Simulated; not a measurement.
Results of a calculation; reference values are marked as such.
Exchange energies: the exact (Fock) value of the Kohn-Sham orbitals and density-functional approximations, as 100 (|E| - |E exact|)/|E exact|, negative where the magnitude is too small. Species: Mg+ [Ne] 3s1; U64+ [Ar] 3d10; Lr2+ [Rn] 5f14 7s1; He [He]; Pa61+ [Ar] 3d10 4s2. Level of theory: non-relativistic Kohn-Sham, PBE, spin-polarised, spherical densities, point nucleus (a radial shooting solver on a logarithmic mesh with Libxc functionals). Every spin shell is full or empty, so the densities are truly spherical. Functionals are evaluated on that one density, not self-consistently.

exact (hartree): Mg+ -15.8192; U64+ -281.411; Lr2+ -519.490; He -1.01337; Pa61+ -283.356
LDA: Mg+ -8.57; U64+ -5.34; Lr2+ -3.36; He -13.63; Pa61+ -5.10
PBE: Mg+ -0.44; U64+ -0.75; Lr2+ -0.30; He -0.82; Pa61+ -0.51
PW91: Mg+ -0.03; U64+ -0.35; Lr2+ +0.06; He -0.51; Pa61+ -0.11
PW86: Mg+ +0.75; U64+ -0.57; Lr2+ -0.44; He +1.12; Pa61+ -0.29
OPTX: Mg+ +0.06; U64+ +1.16; Lr2+ +2.22; He +0.35; Pa61+ +1.28
AM05: Mg+ -7.35; U64+ -4.83; Lr2+ -3.20; He -10.37; Pa61+ -4.66
SOGGA: Mg+ -3.68; U64+ -2.62; Lr2+ -1.60; He -5.56; Pa61+ -2.40
B86b: Mg+ +0.23; U64+ -0.32; Lr2+ +0.01; He +0.16; Pa61+ -0.08
G96: Mg+ +0.19; U64+ +0.14; Lr2+ +0.51; He +0.59; Pa61+ +0.29
EV93: Mg+ +1.84; U64+ -0.33; Lr2+ -0.54; He +5.36; Pa61+ -0.14
TPSS: Mg+ +0.43; U64+ -0.59; Lr2+ -0.46; He +0.66; Pa61+ -0.43
revTPSS: Mg+ -0.18; U64+ -1.19; Lr2+ -0.86; He +0.58; Pa61+ -1.06
SCAN: Mg+ +0.37; U64+ -0.01; Lr2+ +0.01; He +0.68; Pa61+ +0.04
r2SCAN: Mg+ +0.17; U64+ -0.25; Lr2+ -0.22; He +0.68; Pa61+ -0.24

Cost: 5 timed runs behind this took 0.13 to 0.53 s of wall time each (median 0.2 s), on one thread (processor not recorded).
